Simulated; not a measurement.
Reactions of C₂H₈BNS (`CSB(C)N`).

Calculated with an electronic-structure code (gas phase, PBE0-D4/def2-TZVP geometries, no zero-point term in ΔE). CCSD(T)/CBS adds triple-zeta CCSD(T) − MP2 to the extrapolated MP2 energy (def2 sets, frozen cores). This one scheme is used for every species. Functionals use def2-TZVPP. Triplets are unrestricted, without spin–orbit coupling. Each species was taken in one conformer, which may not be the lowest.

| reaction | PBE-D4 (kcal/mol) | CCSD(T)/CBS(def2) (kcal/mol) |
| --- | --- | --- |
| `CSB(C)N` → `[CH2]` (triplet) + `CB(N)S` | 103.3 | 101.3 |
| `CSB(C)N` + CH₄ → `CSB(C)C` + NH₃ | 24.6 | 24.7 |
| `CSB(C)N` + HCl → `CB(N)Cl` + CH₃SH | -6.0 | -6.5 |
| `CSB(C)N` + H–F → `CSB(N)F` + CH₄ | -30.2 | -29.8 |

Largest T1 diagnostic: 0.012, for `CSB(C)C`.

Wall-clock times of runs on species here: PBE0-D4/def2-TZVP vibrational analysis (9 runs), 1.2 s to 5.2 min each. They ran on 2 to 4 threads of AMD EPYC 7R13 or Intel Xeon 6975P-C (where recorded). Some shared hosts; development build.
